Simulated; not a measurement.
The fermium ion Fm3+, configuration [Xe] 4f14 5d10 5f11 6p6 7s2 (not the ground configuration). All-electron calculation, Dirac Kohn-Sham, PBE, spin-unpolarised, spherical densities, point nucleus; open shells fill j = l - 1/2 first. Program: a radial shooting solver on a logarithmic mesh with Libxc functionals.

Unscreened Slater integrals over Kohn-Sham orbitals (cm^-1). Large and small components are both included. Empty in this configuration: 6s1/2.

\begin{tabular}{lr}
integral & value \\ \hline
F0(7s1/2,7s1/2) & 71579 \\
F0(7s1/2,5f7/2) & 89698 \\
G3(7s1/2,5f7/2) & 5671.1 \\
F0(7s1/2,5f5/2) & 89924 \\
G3(7s1/2,5f5/2) & 5453.9 \\
F0(7s1/2,6p3/2) & 84961 \\
G1(7s1/2,6p3/2) & 12028 \\
F0(7s1/2,6s1/2) & 88029 \\
G0(7s1/2,6s1/2) & 4339.9 \\
F0(5f7/2,5f7/2) & 192570 \\
F2(5f7/2,5f7/2) & 96526 \\
F4(5f7/2,5f7/2) & 63350 \\
F6(5f7/2,5f7/2) & 46635 \\
F0(5f7/2,5f5/2) & 194890 \\
F2(5f7/2,5f5/2) & 97689 \\
F4(5f7/2,5f5/2) & 64135 \\
G2(5f7/2,5f5/2) & 97522 \\
G4(5f7/2,5f5/2) & 64045 \\
G6(5f7/2,5f5/2) & 47162 \\
F0(5f7/2,6p3/2) & 145690 \\
F2(5f7/2,6p3/2) & 62056 \\
G2(5f7/2,6p3/2) & 36447 \\
G4(5f7/2,6p3/2) & 27704 \\
F0(5f7/2,6s1/2) & 172850 \\
G3(5f7/2,6s1/2) & 52954 \\
F0(5f5/2,5f5/2) & 197280 \\
F2(5f5/2,5f5/2) & 98969 \\
F4(5f5/2,5f5/2) & 65020 \\
F0(5f5/2,6p3/2) & 146540 \\
F2(5f5/2,6p3/2) & 61347 \\
G2(5f5/2,6p3/2) & 34740 \\
G4(5f5/2,6p3/2) & 26609 \\
F0(5f5/2,6s1/2) & 174340 \\
G3(5f5/2,6s1/2) & 51818 \\
F0(6p3/2,6p3/2) & 126750 \\
F2(6p3/2,6p3/2) & 69717 \\
F0(6p3/2,6s1/2) & 140080 \\
G1(6p3/2,6s1/2) & 80577 \\
F0(6s1/2,6s1/2) & 161700 \\
\end{tabular}

Cost: the calculation behind this needed 0.24 s of wall time on one thread (processor not recorded).
